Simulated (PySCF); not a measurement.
Unknown compound

The spectra below were simulated for a compound C₇H₁₂O.

¹H NMR (500 MHz, computed): δ 10.07 (d, 1H), 2.35 (m, 2H), 2.19 (m, 1H), 1.71 (m, 1H), 1.56 (m, 2H), 1.42 (m, 2H), 1.26 (m, 2H), 1.16 (m, 1H).

¹³C{¹H} NMR (computed): δ 211.1 (CH), 51.2 (CH), 30.4 (CH2), 29.0 (CH2), 26.9 (CH2).

Computed data (PySCF): geometry: GFN2-xTB, PBE0/pcSseg-1 with gauge-including orbitals. One computed conformer, relativity neglected, equivalent nuclei averaged, in vacuum.

References, each an isolated molecule treated in the same way: ¹H (31.72 ppm), ¹³C (186.93 ppm) vs TMS.

Which of these isomers gave the spectra?
A. C=CC(=C)OC(C)C
B. CO[C@]12CC[C@H](C1)C2
C. O=CC1CCCCC1
D. CO[C@H]1C=CCCC1
E. CCC1=CCCCO1

Results:

C. 

1. The formula gives 2 degrees of unsaturation (1 ring in the answer).
2. 5 carbon signals for 7 carbons: some carbons are equivalent by symmetry or fast rotation.
3. Carbon types of the structure: 2 × CH, 5 × CH2, which accounts for all hydrogens.
4. δC 211.1: aldehyde carbonyl carbon; the double bond to the heteroatom, with no lone-pair donor beside it, deshields it most.
5. δC 51.2: sp3 CH α to a carbonyl; α to the electron-withdrawing carbonyl group.
6. δC 30.4, 29.0, 26.9: sp3 CH2 in a ring; a saturated carbon with 2 carbon neighbours and no heteroatom attached.
7. δH 10.07: hydrogen on an aldehyde carbonyl carbon; deshielded by the polar, anisotropic C=O bond.
8. δH 2.19: hydrogen on an sp3 CH α to a carbonyl; α to C=O.

The others: CO[C@H]1C=CCCC1 would give 7 carbon signals, not 5; CO[C@]12CC[C@H](C1)C2 would give 6 carbon signals, not 5; CCC1=CCCCO1 would give 7 carbon signals, not 5; C=CC(=C)OC(C)C would give 6 carbon signals, not 5.

Shifts are as computed. Against solution values, carbons near 30 ppm lie about +3 ppm off and those near 130 ppm about +5 ppm. Of 1211 compounds with measured shifts, 218 miss one by over three times the rms of a fit or turn the order of signals round; such compounds aren't used in these exercises. Multiplicities follow the n + 1 count of equivalent neighbours, as no J values were calculated; m marks all less simple cases, F and P coupling included.

Time and hardware: 5 timed runs behind this (PBE0/pcSseg-1 NMR shielding; inputs of 20 atoms) took 25 to 65 s of wall time each (median 47 s), on one thread of Arm Neoverse N1 (where recorded). Some hosts were shared with other jobs.
